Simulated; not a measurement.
Results of a calculation; reference values are marked as such.
Removal energies from the mendelevium ion Md5+, [Rn] 5f10, by Delta-SCF beside the eigenvalue of the level emptied. Level of theory: scalar-relativistic Kohn-Sham, PBEsol, spin-polarised, spherical densities, finite nucleus; Fermi nuclear charge, rms radius of each element as measured or else 0.836 A^(1/3) + 0.57 fm (a radial shooting solver on a logarithmic mesh with Libxc functionals). Open shells are filled with parallel spins first.

removed from          final configuration  Delta-SCF (eV)  -eigenvalue (eV)
5f                               [Rn] 5f9          79.074            69.656
6p                          [Hg] 5f10 6p5          90.534            83.458
6s            [Xe] 4f14 5d10 5f10 6s1 6p6          132.01            123.85
5d             [Xe] 4f14 5d9 5f10 6s2 6p6          219.72            209.04

Time and hardware: 5 timed runs behind this needed 0.27 to 0.36 s of wall time each (median 0.34 s), on one thread (processor not recorded).
